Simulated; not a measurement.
Results of a calculation; reference values are marked as such.
All-electron atom: W LIII in [Ne] 3s2 3p4 3d4 4d2 (not the ground configuration).

Level of theory: non-relativistic Kohn-Sham, PBE, spin-unpolarised, spherical densities, point nucleus; relativity is left out, which matters for an element this heavy (a radial shooting solver on a logarithmic mesh with Libxc functionals).

Energy parts (Ry):
total: -25337.7201
kinetic: 25335.5991
electron-nucleus: -53809.6868
Hartree: 3492.8957
exchange-correlation: -356.5281

Orbitals (lengths in bohr, moments of r in powers of bohr; <r^-3> diverges for s and p1/2; r(max) is where P^2 peaks):
| orbital | occ. | eigenvalue (Ry) | <r^4> | r(max) | <r^-3> | <r> |
|---|---|---|---|---|---|---|
| 1s | 2 | -4941.702 | 7.893e-07 | 0.01358 | - | 0.02047 |
| 2s | 2 | -1016.639 | 0.0001238 | 0.07371 | - | 0.08581 |
| 2p | 6 | -987.1578 | 0.00007752 | 0.05721 | 14390 | 0.07255 |
| 3s | 2 | -391.2153 | 0.003425 | 0.1958 | - | 0.2068 |
| 3p | 4 | -379.0259 | 0.002942 | 0.1835 | 3544 | 0.1958 |
| 3d | 4 | -358.5154 | 0.001813 | 0.1428 | 634.5 | 0.1693 |
| 4d | 2 | -189.9123 | 0.03157 | 0.3577 | 234.8 | 0.3601 |

The highest occupied level is 4d at -2583.9 eV. Virial ratio -V/T = 2.00008. The density falls to 0.001 e/bohr^3 at r = 0.88 bohr. Summed over all electrons, <r^2> = 0.7588 bohr^2, which gives a Langevin (diamagnetic) susceptibility term of -0.601 x 10^-6 cm^3/mol.

Run on one thread of a shared host, so times are rough (Arm Neoverse N1): 0.09 s of CPU time, 0.09 s wall, 13 iterations on 2476 mesh points.
